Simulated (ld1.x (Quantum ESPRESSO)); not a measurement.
**Pseudopotential generation for erbium: RRKJ, PBE, scalar-relativistic.**

erbium, norm-conserving RRKJ (Kleinman–Bylander form), made with ld1.x (Quantum ESPRESSO) 7.5 (PBE, scalar-relativistic). Core [Kr] 4d10, reference 4f12 5s2 5p6 5d0 6s0 6p0 (charge +2). Waves: 5s (bound): rc 2.20 bohr; 5p (bound): rc 1.95 bohr; 4f (bound): rc 0.55 bohr; 5d (bound, empty): rc 3.40 bohr. Local part: the d channel. Core correction: none. rho0 = 0.005.

All-electron outer shells of the reference configuration (PBE, scalar-relativistic, ld1.x):

```
shell  level (eV)  outermost node (bohr)  outermost maximum (bohr)
   4p     -328.82                   0.27                      0.49
   4d     -179.63                   0.25                      0.51
   5s      -66.32                   0.60                      1.11
   5p      -40.77                   0.65                      1.28
   4f      -17.44                      –                      0.51
   6s      -14.88                   1.50                      2.98
   5d      -13.48                   0.73                      1.88
   6p      -10.30                   1.80                      3.69
```

What the tests gave:

```
Ghost test          : ghost state, extra bound levels that the all-electron valence spectrum of the same l lacks: s at -31.1 eV (other channels not judged); a true bound ghost makes a file unfit for plane-wave use (spherical-Bessel basis up to 400 Ry, 20 bohr box)
Configuration tests : no test is counted, since the test run did not reproduce the reference configuration
```

Generation and tests took about 4.2 s on one core of a shared server CPU.
